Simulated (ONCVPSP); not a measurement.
Pseudopotential generation for osmium (Os): ONCV, PBE, fully relativistic.

Input for ONCVPSP 4.0.1:

```
# ATOM AND REFERENCE CONFIGURATION
# atsym  z   nc   nv     iexc    psfile
  Os 76.00   12    2        4      upf
#
#   n    l    f
    1    0    2.00
    2    0    2.00
    2    1    6.00
    3    0    2.00
    3    1    6.00
    3    2   10.00
    4    0    2.00
    4    1    6.00
    4    2   10.00
    4    3   14.00
    5    0    2.00
    5    1    6.00
    5    2    6.00
    6    0    2.00
#
# PSEUDOPOTENTIAL AND OPTIMIZATION
# lmax
    2
#
#   l,   rc,      ep,       ncon, nbas, qcut
    0    2.15    0.00    3    7    3.60
    1    2.75    0.17    4    9    3.30
    2    2.15    0.00    4    9    6.40
#
# LOCAL POTENTIAL
# lloc, lpopt,  rc(5),   dvloc0
    0    5    2.15    0.00
#
# VANDERBILT-KLEINMAN-BYLANDER PROJECTORs
# l, nproj, debl
    0    0    0.90
    1    2    3.40
    2    3    2.30
#
# MODEL CORE CHARGE
# icmod, fcfact, rcfact
    3    2.75    1.60
#
# LOG DERIVATIVE ANALYSIS
# epsh1, epsh2, depsh
   -2.00    5.00    0.02
#
# OUTPUT GRID
# rlmax, drl
    6.00    0.01
#
# TEST CONFIGURATIONS
# ncnf
    4
# nvcnf
#   n    l    f
    2
    5    2    6.00
    6    0    1.00
#
    2
    5    2    6.00
    6    0    0.00
#
    2
    5    2    5.00
    6    0    0.00
#
    2
    5    2    4.00
    6    0    0.00
#
```

Command:

```bash
oncvpspr.x < Os.dat > Os.out
```

Output (shortened: citation, most of the input echo, consistency checks and plot data are left out):

```
ONCVPSP  (Optimized Norm-Conservinng Vanderbilt PSeudopotential)
relativistic version 4.0.1

#   n    l    f        energy (Ha)
    1    0    2.00    -2.7110002D+03
    2    0    2.00    -4.7179114D+02
    2    1    6.00    -3.9535209D+02    -4.5163105D+02
    3    0    2.00    -1.0978309D+02
    3    1    6.00    -8.8508074D+01    -1.0078125D+02
    3    2   10.00    -7.0802780D+01    -7.3460753D+01
    4    0    2.00    -2.3167351D+01
    4    1    6.00    -1.6509572D+01    -1.9392162D+01
    4    2   10.00    -9.7897375D+00    -1.0323559D+01
    4    3   14.00    -1.8593045D+00    -1.9623889D+00
    5    0    2.00    -3.3565143D+00
    5    1    6.00    -1.7441985D+00    -2.1937754D+00
    5    2    6.00    -2.1511606D-01    -2.5359874D-01
    6    0    2.00    -2.2615178D-01

Reference configufation results
  iterations    28
  all-electron total energy (Ha)   -1.72817722D+04

Begin loop to  construct optimized pseudo wave functions
and semi-local pseudopoentials for all angular momenta

Calculating optimized projector #   1

 for l=   0

    Fraction of norm inside rc  0.219916
    Optimizing pswf for qcut=   3.59 a_B^-1,  ecut=   6.46 Ha
    Residual kinetic energy error=  3.03D-05 Ha
 ERROR pspot:  first pseudo wave function has node,          program will stop
 ERROR pspot: try changing psp parameters for this l
```

The run stopped because the optimised pseudo-wave of the first projector has a node, so the radial equation cannot be inverted for a potential.

The run took about 0.28 s on one core of a shared server CPU.
